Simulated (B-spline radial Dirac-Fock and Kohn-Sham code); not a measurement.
## How the binding energies of Ac⁷⁰⁺ add up

System: actinium as Ac⁷⁰⁺, [Ar] 3d1; nuclear rms radius 5.6697 fm (A = 227).

Level of theory: multi-electron Dirac-Fock with separately optimised hole states, Breit and Lamb-shift corrections added in first order; a radial finite-basis atomic code. The model has no electron correlation. Energies are counted from the vacuum level.

All terms are in eV, carry their sign (relaxation lowers the binding energy) and add up to the binding energy; ⟨r⟩ is the mean radius of the orbital in the initial state.

```tsv
subshell	−ε (Koopmans)	relaxation	Gaunt	retardation	QED	binding energy	⟨r⟩ (bohr)
1s	113302.8	-41.54	-476.10	45.99	-228.00	112603.2	0.014
2s	25616.0	-10.08	-56.97	4.20	-37.68	25515.5	0.059
2p1/2	24899.0	-13.51	-92.06	7.73	-2.63	24798.5	0.048
2p3/2	21594.6	-10.25	-58.05	12.99	-4.99	21534.3	0.057
3s	9985.2	-1.33	-13.92	1.37	-10.03	9961.3	0.146
3p1/2	9690.3	-1.71	-22.60	2.19	-1.14	9667.0	0.137
3p3/2	8825.8	-1.26	-14.63	3.81	-1.66	8812.1	0.152
3d	8383.4	-1.70	-7.77	1.59	0.19	8375.7	0.134
```

For the deepest level, K (1s), the Breit terms make up -0.382 % of the binding energy, QED -0.202 % and orbital relaxation -0.037 %.

Spin-orbit splittings: 2p 3264.2 eV, 3p 854.9 eV.

Going to the tabulated ground configuration of the next ion removes an electron from M4,5 (3d), computed at 8375.7 eV. NIST lists 8480 ± 60 eV as the ionisation energy of this species (theoretical), +104.29 eV from the computed value. Where a p, d or f shell is open in either ion the computed value averages over both j values and all terms, while the table refers to the lowest levels; that difference holds spin-orbit splitting (largest in heavy or highly charged ions), term energies where several electrons share open shells, and correlation, and it can reach 10 % or more.
